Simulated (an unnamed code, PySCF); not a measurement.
This triplet is an excited state, 1.87 eV above the relaxed singlet at the level frozen-core CCSD(T)/cc-pVTZ // B3LYP-D3(BJ)/def2-TZVP (unnamed code).

Computed with PBE-D3(BJ)/def2-TZVP // B3LYP-D3(BJ)/def2-TZVP (PySCF).

```python
import json, numpy as np
from pyscf import gto, dft
from fastk import lowrank_exchange
atoms = """
C     -0.610425     0.051490     0.033739
Si     1.123156    -0.558065     0.537832
F      2.306171     0.021993    -0.407370
H     -0.828731    -0.269565    -0.985604
H     -1.339213    -0.385010     0.716162
H     -0.650959     1.139157     0.105241
"""
def scf(charge, spin, dm0=None):
    mol = gto.M(atom=atoms, basis='def2-tzvp', ecp={}, charge=charge, spin=spin, verbose=4, max_memory=1890)
    mf = dft.KS(mol, xc='pbe').density_fit(auxbasis="def2-universal-jkfit")
    mf.disp = 'd3bj'
    mf.grids.level = 3
    mf.conv_tol = 1e-8
    mf.max_cycle = 60
    mf.kernel(dm0)
    if not mf.converged:
        mf = mf.newton().run(mf.mo_coeff, mf.mo_occ).undo_soscf()
    return mf
mf = scf(0, 2)
lowrank_exchange(mf)  # same exchange matrices as the stock routine, built faster for response steps
mo, _, stable, _ = mf.stability(return_status=True)
if not stable:
    mf.kernel(mf.make_rdm1(mo, mf.mo_occ))
e, occ = np.ravel(mf.mo_energy), np.ravel(mf.mo_occ)
ev = 27.211386245988
occupied, empty = np.sort(e[occ > 0]) * ev, np.sort(e[occ == 0]) * ev
print("highest occupied levels (eV):", np.round(occupied[-6:], 3))
print("lowest empty levels (eV):", np.round(empty[:6], 3))
res = dict(converged=bool(mf.converged), energy=mf.e_tot, dispersion=float(mf.get_dispersion()) if mf.do_disp() else 0.0, nlc=bool(mf.do_nlc()), nao=mf.mol.nao, cycles=mf.cycles,
           occupied=occupied[-8:].tolist(), empty=empty[:8].tolist(), dipole=mf.dip_moment().tolist(), s2=float(mf.spin_square()[0]),
           mulliken=mf.mulliken_pop(verbose=3)[1].tolist(), meta_lowdin=mf.mulliken_meta(verbose=3)[1].tolist())
res["spin_pop"] = mf.mulliken_spin_pop(verbose=3)[1].tolist()
json.dump(res, open("result.json", "w"))
```

Output (fastk is a local helper that only speeds up exchange builds; the second block of atomic charges is the meta-Löwdin one):

```
nuclear repulsion = 96.9126132260806
number of shells = 47
number of NR pGTOs = 179
number of NR cGTOs = 117
basis = def2-tzvp
ecp = {}

******** <class 'pyscf.df.df_jk.DFUKS'> ********
method = DFUKS
initial guess = minao
damping factor = 0
level_shift factor = 0
DIIS = <class 'pyscf.scf.diis.CDIIS'>
diis_start_cycle = 1
diis_space = 8
diis_damp = 0
SCF conv_tol = 1e-08
SCF conv_tol_grad = None
SCF max_cycles = 60
direct_scf = False
number electrons alpha = 17  beta = 15
XC library pyscf.dft.libxc version 7.1.2
    S. Lehtola, C. Steigemann, M. J. T. Oliveira, and M. A. L. Marques,  SoftwareX 7, 1–5 (2018)
XC functionals = pbe
    J. P. Perdew, K. Burke, and M. Ernzerhof,  Phys. Rev. Lett. 77, 3865 (1996)
    J. P. Perdew, K. Burke, and M. Ernzerhof,  Phys. Rev. Lett. 78, 1396 (1997)
    J. P. Perdew, K. Burke, and M. Ernzerhof,  Phys. Rev. Lett. 77, 3865 (1996)
    J. P. Perdew, K. Burke, and M. Ernzerhof,  Phys. Rev. Lett. 78, 1396 (1997)
radial grids:
    Treutler-Ahlrichs [JCP 102, 346 (1995); DOI:10.1063/1.469408] (M4) radial grids

becke partition: Becke, JCP 88, 2547 (1988); DOI:10.1063/1.454033
grids dens level: 3
symmetrized grids: False
small_rho_cutoff = 0
tot grids = 76984
Calc dispersion correction with DFTD3.
Parameters: xc=pbe, version=d3bj, atm=False
init E= -429.022199755044
  alpha nocc = 17  HOMO = -0.116676258416824  LUMO = -0.0289331761751835
  beta  nocc = 15  HOMO = -0.408701779916531  LUMO = -0.227331756256291

WARN: HOMO -0.116676258416824 >= LUMO -0.227331756256291

cycle= 1 E= -428.883017454652  delta_E= 0.139  |g|= 0.487  |ddm|= 1.46
  alpha nocc = 17  HOMO = -0.121435834984737  LUMO = 0.0243434836783372
  beta  nocc = 15  HOMO = -0.228951015826472  LUMO = -0.139612103715564

WARN: HOMO -0.121435834984737 >= LUMO -0.139612103715564

cycle= 2 E= -428.405968396007  delta_E= 0.477  |g|= 1.24  |ddm|= 0.968
  alpha nocc = 17  HOMO = -0.129303566180518  LUMO = 0.0118129385630455
  beta  nocc = 15  HOMO = -0.327357586255884  LUMO = -0.157341867439676

WARN: HOMO -0.129303566180518 >= LUMO -0.157341867439676

cycle= 3 E= -428.960817752048  delta_E= -0.555  |g|= 0.169  |ddm|= 0.716
  alpha nocc = 17  HOMO = -0.132125885964435  LUMO = 0.00992393644950884
  beta  nocc = 15  HOMO = -0.343941193396246  LUMO = -0.165078142730373

WARN: HOMO -0.132125885964435 >= LUMO -0.165078142730373

cycle= 4 E= -428.972135210819  delta_E= -0.0113  |g|= 0.0701  |ddm|= 0.16
  alpha nocc = 17  HOMO = -0.136302784292049  LUMO = 0.00976310327836138
  beta  nocc = 15  HOMO = -0.338830007250147  LUMO = -0.164791930296111

WARN: HOMO -0.136302784292049 >= LUMO -0.164791930296111

cycle= 5 E= -428.974542606704  delta_E= -0.00241  |g|= 0.0118  |ddm|= 0.0729
  alpha nocc = 17  HOMO = -0.134161102377547  LUMO = 0.0110785471512281
  beta  nocc = 15  HOMO = -0.338207158581618  LUMO = -0.1612977897109

WARN: HOMO -0.134161102377547 >= LUMO -0.1612977897109

cycle= 6 E= -428.974636816462  delta_E= -9.42e-05  |g|= 0.00324  |ddm|= 0.0189
  alpha nocc = 17  HOMO = -0.134544137774654  LUMO = 0.0108254340140472
  beta  nocc = 15  HOMO = -0.338480078498579  LUMO = -0.161409286979335

WARN: HOMO -0.134544137774654 >= LUMO -0.161409286979335

cycle= 7 E= -428.974642485577  delta_E= -5.67e-06  |g|= 0.000631  |ddm|= 0.00404
  alpha nocc = 17  HOMO = -0.134522497376814  LUMO = 0.0108826364046905
  beta  nocc = 15  HOMO = -0.338385817282125  LUMO = -0.161275900337785

WARN: HOMO -0.134522497376814 >= LUMO -0.161275900337785

cycle= 8 E= -428.974642664806  delta_E= -1.79e-07  |g|= 0.000241  |ddm|= 0.000789
  alpha nocc = 17  HOMO = -0.134546596841211  LUMO = 0.010873331579371
  beta  nocc = 15  HOMO = -0.338406407861152  LUMO = -0.161279288921051

WARN: HOMO -0.134546596841211 >= LUMO -0.161279288921051

cycle= 9 E= -428.974642691111  delta_E= -2.63e-08  |g|= 4.26e-05  |ddm|= 0.00022
  alpha nocc = 17  HOMO = -0.134538400883301  LUMO = 0.0108828223188945
  beta  nocc = 15  HOMO = -0.338397166007041  LUMO = -0.161270106280519

WARN: HOMO -0.134538400883301 >= LUMO -0.161270106280519

cycle= 10 E= -428.974642692049  delta_E= -9.39e-10  |g|= 1.51e-05  |ddm|= 5.77e-05
  alpha nocc = 17  HOMO = -0.134543657221471  LUMO = 0.0108795590763728
  beta  nocc = 15  HOMO = -0.338399645222573  LUMO = -0.161274067688794

WARN: HOMO -0.134543657221471 >= LUMO -0.161274067688794

Extra cycle  E= -428.974642691887  delta_E= 1.63e-10  |g|= 2.62e-05  |ddm|= 4.45e-05
converged SCF energy = -428.974642691887  <S^2> = 2.0019157  2S+1 = 3.0012769
uhf_internal: lowest eigs of H = [0.66447515 0.70023784 0.70870106]
<class 'pyscf.df.df_jk.DFUKS'> wavefunction is stable in the internal stability analysis
highest occupied levels (eV): [-10.126  -9.963  -9.778  -9.208  -6.402  -3.661]
lowest empty levels (eV): [-4.388 -1.56  -0.573  0.03   0.296  0.534]
Calc dispersion correction with DFTD3.
Parameters: xc=pbe, version=d3bj, atm=False
Dipole moment(X, Y, Z, Debye): -1.92379,  0.02770,  0.28026
 ** Mulliken atomic charges   ( Nelec_alpha | Nelec_beta ) **
charge of  0C =     -0.42617  (     3.29799      3.12818 )
charge of  1Si =      0.23308  (     7.74182      6.02511 )
charge of  2F =     -0.25834  (     4.66746      4.59088 )
charge of  3H =      0.15331  (     0.43330      0.41340 )
charge of  4H =      0.14481  (     0.42615      0.42904 )
charge of  5H =      0.15331  (     0.43330      0.41339 )
 ** Mulliken pop alpha/beta on meta-lowdin orthogonal AOs **
 ** Mulliken atomic charges   ( Nelec_alpha | Nelec_beta ) **
charge of  0C =     -0.54861  (     3.35421      3.19440 )
charge of  1Si =      0.55020  (     7.56355      5.88625 )
charge of  2F =     -0.45088  (     4.78376      4.66712 )
charge of  3H =      0.14776  (     0.43906      0.41319 )
charge of  4H =      0.15380  (     0.42034      0.42586 )
charge of  5H =      0.14773  (     0.43908      0.41319 )
 ** Mulliken Spin Density (per atom)  **
spin density of  0 C =      0.16980
spin density of  1 Si =      1.71671
spin density of  2 F =      0.07657
spin density of  3 H =      0.01990
spin density of  4 H =     -0.00290
spin density of  5 H =      0.01991
```

Cost: about 110 core-seconds (a rough figure).
